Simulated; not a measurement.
`[SiH3]O[CH2][AlH][Cl]` + `BN` → `B[NH][AlH][Cl]` + `CO[SiH3]`  (ligand exchange at the Al–C bond)

Gas-phase electronic energies from the program, PBE0-D4/def2-TZVP geometries. CCSD(T)/CBS is the MP2 limit (def2-TZVPP, def2-QZVPP) plus CCSD(T) − MP2 in def2-TZVPP, frozen cores. This one scheme is used for every species. Functionals use def2-TZVPP. B3LYP here is the variant with VWN-RPA as its local correlation; programs differ in this. Each species was taken in one conformer, which may not be the lowest. Close contacts that the SMILES don't draw, and that count in the energies: H···Al 1.99 Å in `B[NH][AlH][Cl]`.

Question: Is it downhill or uphill in electronic energy at CCSD(T)/CBS, and by how much? (Best estimate.)

Answer: Computed: Downhill: ΔE = -20.8 kcal/mol.

Question: What do these levels give: r2SCAN-D4, B3LYP-D4, MP2/def2-TZVPP, SCS-MP2/def2-TZVPP, HF/def2-QZVPP, HF/CBS(def2)? (An estimate is asked.)

Answer: The calculation gave: r2SCAN-D4 -20.4, B3LYP-D4 -19.3, MP2/def2-TZVPP -21.4, SCS-MP2/def2-TZVPP -21.6, HF/def2-QZVPP -23.6, HF/CBS(def2) -23.7 kcal/mol.

Largest T1 diagnostic among the species: 0.012.

From PBE to PBE0 (25 % exact exchange), in def2-TZVPP and without D4, ΔE moves by −1.3 kcal/mol. The D4 term adds +1.0 kcal/mol with B3LYP and +0.6 kcal/mol with PBE0; it sums over pairs of atoms, weighted by their polarisabilities, and B3LYP, whose exchange is more repulsive, gets the larger term. In def2-TZVPP, CCSD(T) changes the Hartree–Fock value by +2.6 kcal/mol (the triples alone add +0.4 kcal/mol) and MP2 changes it by +2.0 kcal/mol.

Wall times of runs on species here (6 to 11 atoms): PBE0-D4/def2-TZVPP single point (4 runs), 0.65 to 3.3 s each on 2 to 4 threads; r2SCAN-D4/def2-TZVPP single point (4 runs), 1.1 to 4.9 s each on 2 to 4 threads; CCSD(T)/def2-QZVPP single point, 18 s on 2 threads; PBE0-D4/def2-TZVP vibrational analysis (3 runs), 9 to 80 s each on 2 threads. They ran on Arm Neoverse V2 or Intel Xeon 6975P-C (where recorded). Some hosts were shared, and the program was a development build.
